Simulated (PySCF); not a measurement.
PySCF input file for Ga(H)3(SH2) (GaH5S), SMILES S.[GaH3] (of its parts, which are bonded in the computed structure), neutral, multiplicity 1, KT2/pcSseg-2. Coordinates come from a B3LYP-D3(BJ)/def2-TZVP optimisation.

```python
import numpy as np
from pyscf import gto, scf, dft
from pyscf.prop.nmr import rks as nmr

mol = gto.M(
    atom='''
    Ga   -0.92055364   -0.00390840    0.00000000
    H    -1.07841194    0.77500539    1.35923343
    H    -1.07841194    0.77500535   -1.35923346
    H    -1.04266939   -1.57505754    0.00000002
    S     1.73958045    0.10831938   -0.00000000
    H     1.95168445   -0.79345137    0.97371435
    H     1.95168445   -0.79345139   -0.97371432
    ''',
    basis='pcSseg-2',
    charge=0,
    spin=0,
    max_memory=1600,
    verbose=3,
)
mf = dft.RKS(mol, xc='kt2').density_fit(auxbasis='def2-universal-jkfit')
mf.grids.level = 3
mf.conv_tol = 1e-10
mf.max_cycle = 100
mf.kernel()
n = nmr.NMR(mf)
n.verbose = 2
n.max_cycle_cphf = 60
sigma = n.kernel()
print('atom   isotropic/ppm   span/ppm')
for i, s in enumerate(sigma):
    w = np.linalg.eigvalsh((s + s.T) / 2)
    print(f'{mol.atom_symbol(i):2s}{i + 1:3d} {w.mean():14.3f} {w[2] - w[0]:11.3f}')
```

It prints:

```
converged SCF energy = -2337.3596590632
atom   isotropic/ppm   span/ppm
Ga  1       1469.651     128.672
H   2         26.376      15.417
H   3         26.376      15.417
H   4         26.309      15.736
S   5        687.476     287.781
H   6         29.297      15.585
H   7         29.297      15.585
```

The run converged.

Cost: roughly 30 core-seconds.
